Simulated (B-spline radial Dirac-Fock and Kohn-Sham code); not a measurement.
In the model described below, an N5 (4d5/2) vacancy in Sg²⁺, [Rn] 5f14 6d3 7s1 (predicted ground configuration), lives for 0.098 fs, which corresponds to a natural width of 6.73 eV. Out of 1000 such holes, about 1.5 decay by emitting a photon, 806 by a Coster-Kronig transition that moves the hole within the N shell, and the rest by ordinary Auger emission. The strongest X-ray line is N5-O7 at 1221.8 eV, with 42 % of the radiative rate. The strongest electron group is N5-N7O5 near 240 eV, with 23 % of the non-radiative rate. The Coster-Kronig yields by final subshell (the deeper hole where both stay in the shell) are N6 0.159, N7 0.648. Independent-particle models tend to overestimate Coster-Kronig rates.

Input of the calculation (task.json; shells as n, l, electrons):

```json
{"items": [{
  "Z": 106,
  "q": 2,
  "cfg": [[1, 0, 2], [2, 0, 2], [2, 1, 6], [3, 0, 2], [3, 1, 6], [3, 2, 10], [4, 0, 2], [4, 1, 6], [4, 2, 10], [4, 3, 14], [5, 0, 2], [5, 1, 6], [5, 2, 10], [5, 3, 14], [6, 0, 2], [6, 1, 6], [6, 2, 3], [7, 0, 1]],
  "A": 269,
  "rrms": 5.9666,
  "do": ["binding", "quiet", "decay"],
  "holes": ["K", "L1", "L2", "L3", "M1", "M2", "M3", "M4", "M5", "N1", "N2", "N3", "N4", "N5", "N6", "N7"]
}]}
```

Command: `python xray_run.py task.json out`

Calculated with a radial finite-basis atomic code, using independent-particle rates on relativistic LDA orbitals of the hole state (multipoles up to L = 3, Coulomb Auger matrix elements, transition energies from Dirac-Fock).
